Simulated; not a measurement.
CHNOSi, SMILES `[C-]#[N+][Si]O` (excited triplet) (charge 0, multiplicity 3). This triplet is an excited state, 2.52 eV above the relaxed singlet at the level frozen-core CCSD(T)/cc-pVTZ // PBE0-D3(BJ)/def2-TZVP.

Cartesian coordinates (Å):
SMILES: [C-]#[N+][Si]O
```xyz
5

C      2.4177    -0.2172     0.2175
N      1.3146     0.0612    -0.0966
Si    -0.2354     0.5234    -0.6504
O     -1.5130     0.2290     0.3375
H     -1.9839    -0.5964     0.1920
```
Charge 0, spin multiplicity 3.

Frozen-core energies in 6-31g from the program at a geometry from PBE0-D3(BJ)/def2-TZVP; the HF reference has <S^2> = 2.02 and the T1 diagnostic is 0.023.

```
level  energy (Ha)
-----  -----------
HF      -456.50990
MP2     -456.84245
CCSD    -456.85458
```

Question: Estimate the energies of CCSD(T), CCSDT and CCSDT(Q), and give each level's difference from CCSDT(Q).

Answer: 
```
level     energy (Ha)  difference from CCSDT(Q) (mHa)
--------  -----------  ------------------------------
MP2        -456.84245                           25.88
CCSD       -456.85458                           13.75
CCSD(T)    -456.86608                            2.25
CCSDT      -456.86699                            1.34
CCSDT(Q)   -456.86833                            0.00
```
